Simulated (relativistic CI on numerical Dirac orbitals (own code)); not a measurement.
**Db XLIX: computed level list**

Calculated at this level of theory: Dirac-Coulomb-Breit CI, separate exchange-only KLI orbitals for each configuration, model QED (radiative potential, 1s self-energy scaled to tabulated hydrogen-like ionisation energies), unscaled Slater integrals (own radial code, finite nucleus).

Configuration list (outside the closed core [Ar] 3d10): 4s2 4p6 4d10 4f11, 4s2 4p6 4d9 4f12, 4s2 4p6 4d10 4f10 5s, 4s2 4p6 4d8 4f13, 4s2 4p6 4d10 4f9 5s2, 4s2 4p5 4d10 4f12, 4s2 4p6 4d10 4f10 5p, 4s2 4p6 4d10 4f9 5s 5p, 4s2 4p6 4d9 4f11 5s, 4s2 4p6 4d10 4f10 5d, 4s2 4p4 4d10 4f13, 4s2 4p6 4d10 4f9 5p2, 4s2 4p6 4d9 4f10 5s2, 4s 4p6 4d10 4f12, 4s2 4p5 4d9 4f13, 4s2 4p6 4d10 4f10 6s, 4p6 4d10 4f13, 4s 4p6 4d9 4f13, 4s 4p5 4d10 4f13, 4s 4p6 4d10 4f11 5s, 4p6 4d10 4f12 5s, 4p6 4d10 4f12 5p. Levels of other configurations are missing.

The lowest level is 4s2 4p6 4d10 4f11 4I°_15/2, with 77 % of that term; Hund's rules for 4s2 4p6 4d10 4f11 give 4I° with J = 15/2, in agreement.

```
No.         Configuration  Term     J  E (10³ cm⁻¹)    %  Next component (%)  Lifetime (s)
  1     4s2 4p6 4d10 4f11   4I°  15/2           0.0   77              22 2K°              
  2     4s2 4p6 4d10 4f11   2G°   9/2          43.0   46              34 4F°              
  3     4s2 4p6 4d10 4f11   2H°  11/2          61.5   51              37 4G°      7.21e-01
  4     4s2 4p6 4d10 4f11   2P°   3/2          70.8   39              37 2D°              
  5     4s2 4p6 4d10 4f11   2D°   5/2         126.0   59              16 4D°      1.56e-02
  6     4s2 4p6 4d10 4f11   2F°   7/2         156.2   49              19 4D°      3.37e-02
  7     4s2 4p6 4d10 4f11   4I°  13/2         202.6   92               7 2K°      3.75e-06
  8     4s2 4p6 4d10 4f11   2H°   9/2         243.7   39              36 4F°      5.72e-06
  9     4s2 4p6 4d10 4f11   4G°  11/2         255.2   40              33 2H°      1.18e-05
 10     4s2 4p6 4d10 4f11   4F°   7/2         259.0   62              33 2G°      4.96e-06
 11     4s2 4p6 4d10 4f11   4S°   3/2         266.0   49              25 2D°      6.09e-06
 12     4s2 4p6 4d10 4f11   2K°  15/2         266.8   56              22 2L°      8.11e-06
 13     4s2 4p6 4d10 4f11   4G°   9/2         286.4   70              15 4F°      5.05e-06
 14     4s2 4p6 4d10 4f11   2D°   5/2         293.3   52              30 4F°      1.17e-05
 15     4s2 4p6 4d10 4f11   2P°   1/2         305.8   78              22 4D°      8.84e-06
 16     4s2 4p6 4d10 4f11   2I°  13/2         313.2   68              32 2K°      4.61e-05
 17     4s2 4p6 4d10 4f11   2I°  11/2         321.0   47              42 2H°      1.32e-05
 18     4s2 4p6 4d10 4f11   2L°  17/2         329.3  100                          1.32e-04
 19     4s2 4p6 4d10 4f11   4D°   3/2         329.5   42              38 2D°      5.37e-06
 20     4s2 4p6 4d10 4f11   4D°   7/2         334.7   66              13 4G°      8.94e-06
 21     4s2 4p6 4d10 4f11   2F°   5/2         335.0   35              34 4G°      5.87e-06
 22     4s2 4p6 4d10 4f11   2H°   9/2         376.5   61              32 2G°      2.79e-05
 23     4s2 4p6 4d10 4f11   2G°   7/2         422.4   80              13 2F°      1.67e-05
 24     4s2 4p6 4d10 4f11   4I°  11/2         428.9   68              26 2H°      2.19e-06
 25     4s2 4p6 4d10 4f11   4I°   9/2         456.4   42              32 2G°      3.14e-06
 26     4s2 4p6 4d10 4f11   4F°   5/2         489.9   49              36 2D°      2.84e-06
 27     4s2 4p6 4d10 4f11   4F°   3/2         493.2   32              31 2P°      2.91e-06
 28     4s2 4p6 4d10 4f11   2G°   7/2         496.9   51              36 4G°      4.21e-06
 29     4s2 4p6 4d10 4f11   2K°  13/2         499.5   61              32 2I°      4.76e-06
 30     4s2 4p6 4d10 4f11   2F°   5/2         511.3   84              11 4G°      9.39e-06
 31     4s2 4p6 4d10 4f11   2L°  15/2         531.0   76              22 2K°      4.71e-06
 32     4s2 4p6 4d10 4f11   2D°   3/2         539.3   40              32 4D°      3.82e-06
 33     4s2 4p6 4d10 4f11   2F°   7/2         540.2   48              31 4G°      2.15e-06
 34     4s2 4p6 4d10 4f11   4D°   5/2         545.3   37              32 2D°      3.02e-06
 35     4s2 4p6 4d10 4f11   4D°   1/2         545.7   78              22 2P°      3.51e-06
 36     4s2 4p6 4d10 4f11   2H°  11/2         551.5   49              46 2I°      4.63e-06
 37     4s2 4p6 4d10 4f11   2G°   9/2         600.9   66              26 2H°      4.29e-06
 38     4s2 4p6 4d10 4f11   2H°   9/2         673.4   46              31 4I°      1.97e-06
 39     4s2 4p6 4d10 4f11   2F°   7/2         721.3   81              14 2G°      3.19e-06
 40     4s2 4p6 4d10 4f11   2D°   3/2         742.1   55              16 4F°      1.85e-06
 41     4s2 4p6 4d10 4f11   2F°   5/2         797.1   60              19 4G°      1.52e-06
 42  4s2 4p6 4d10 4f10 5s    6I  17/2        3142.8   53               37 4K      1.81e-06
 43  4s2 4p6 4d10 4f10 5s    4I  15/2        3166.9   39               26 2K      7.75e-07
 44  4s2 4p6 4d10 4f10 5s    4G  11/2        3210.1   48               19 6F      4.39e-07
 45  4s2 4p6 4d10 4f10 5s    2D   5/2        3224.2   27               25 4P      2.30e-07
```

Energies count from the lowest computed level; ° marks odd parity; lifetimes are radiative, by E1, M1, E2, M2 decay to levels of this space only; some are left blank where a channel outside the calculation adds to the decay or the decay crosses a small, uncertain gap.

The mean weight of the leading LS term, summed over parents, in these 45 levels is 57 %, and that of the leading jj configuration (from the same eigenvectors) 97 %, so jj coupling describes them better and the LS labels are nominal.

At this charge energies of transitions that change n are usually good to better than 1 %, and those within a shell (Δn = 0) to a few per cent.

LS names give the leading component of a level, which can be under half, so a name can repeat, a term be missing and a line seem to break the LS rules.

The calculation behind this took 22 s on one thread (processor not recorded).
